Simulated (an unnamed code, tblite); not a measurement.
Removing and adding an electron: (Me2In-mu-CCH)2 (C8H14In2). Charge 0, multiplicity 1. Geometry: PBE-D4/def2-SVP. The unnamed code, gas phase; energy differences of separate SCF runs; the oxidised species was run as a doublet alone; the reduced species was run as a doublet alone.

```csv
atom,x (Å),y (Å),z (Å)
In1,0.9176,1.1509,0.7252
C2,-0.2804,2.1880,2.2092
C3,2.9198,1.1425,-0.1134
C4,-0.4709,1.1082,-1.1745
C5,-0.8011,1.9481,-2.0267
In6,-0.9192,-1.1525,-0.7257
C7,-2.9187,-1.1194,0.1204
C8,0.2493,-2.2197,-2.2124
C9,0.4840,-1.1184,1.1597
C10,0.8481,-1.9338,2.0219
H11,-1.3079,1.7793,2.1735
H12,0.1427,2.0277,3.2195
H13,-0.3097,3.2726,1.9897
H14,3.6675,0.9514,0.6801
H15,2.9759,0.3382,-0.8711
H16,3.1345,2.1156,-0.5955
H17,-1.0888,2.6821,-2.7712
H18,-2.9446,-0.3596,0.9243
H19,-3.1727,-2.1099,0.5445
H20,-3.6576,-0.8524,-0.6595
H21,0.3082,-3.2940,-1.9517
H22,1.2690,-1.7906,-2.2285
H23,-0.2108,-2.1084,-3.2130
H24,1.1659,-2.6460,2.7754
```

In the def2 sets In takes a core potential; there is no spin–orbit coupling. The xTB rows come from tblite. Single mean-field runs in def2-TZVP are fitted with def2-universal-jkfit.

```tsv
level	−HOMO (eV)	vertical IE (eV)	−LUMO (eV)	vertical EA (eV)	HOMO–LUMO gap (eV)	IE − EA (eV)	remarks
GFN1-xTB	10.58	12.57	6.90	4.94	3.68	7.63	–
BLYP-D4/def2-TZVP	5.85	7.93	1.79	-0.13	4.06	8.05	HOMO above zero (-1 doublet)
PBE0-D4/def2-TZVP	7.10	8.51	1.07	-0.25	6.03	8.77	HOMO above zero (-1 doublet)
```

(1) Estimate the rows for GFN2-xTB, PBE-D4/def2-TZVP.

## Answers

(1) 
```
           level  −HOMO (eV)  vertical IE (eV)  −LUMO (eV)  vertical EA (eV)  HOMO–LUMO gap (eV)  IE − EA (eV)                       remarks
        GFN2-xTB       10.25             12.32        6.81              4.69                3.44          7.63                             –
PBE-D4/def2-TZVP        6.01              8.05        1.92             -0.05                4.09          8.10  HOMO above zero (-1 doublet)
```

Relaxing the oxidised species (PBE-D4/def2-SVP) changes its energy by -0.42 eV at PBE-D4/def2-TZVP, so the adiabatic ionisation energy to this nearest minimum is 7.62 eV. At PBE0-D4/def2-TZVP it is 7.72 eV.  Relaxing the reduced species (PBE-D4/def2-SVP) changes its energy by -0.43 eV at PBE-D4/def2-TZVP, so the adiabatic electron affinity to this nearest minimum is 0.38 eV. At PBE0-D4/def2-TZVP it is 0.14 eV. The highest occupied level of the relaxed charge -1 doublet lies above zero (up to 1.14 eV). By energy differences its removal costs 0.38 eV (each at its own geometry, to the charge 0 singlet, at PBE-D4/def2-TZVP); self-interaction error and the lack of diffuse functions both raise the level.     A HOMO above zero means that the electron is unbound at that level or that self-interaction error raises the level; the energy of removing that electron tells which. Raw xTB energy differences between charge states are shifted by several eV; the methods need an empirical correction for them. Sets without diffuse functions give affinities that are too small. A negative affinity means that the extra electron isn't bound; its size then hangs on the basis.

Wall-clock times with 24 atoms in the input: PBE-D4/def2-TZVP single point in the unnamed code (5 runs), 2.4 to 3.8 s each on one NVIDIA H100 GPU, with 2 threads; BLYP-D4/def2-TZVP single point in the unnamed code (3 runs), 2.7 to 3.4 s each on one NVIDIA H100 GPU, with 2 threads; PBE0-D4/def2-TZVP single point in the unnamed code (3 runs), 2.9 to 5.5 s each on one NVIDIA H100 GPU, with 2 threads. They ran on 2 threads of AMD EPYC 7R13, plus one NVIDIA H100 GPU. Each time covers all that its run computed. The hosts and some GPUs were shared, and the unnamed code was a development build.
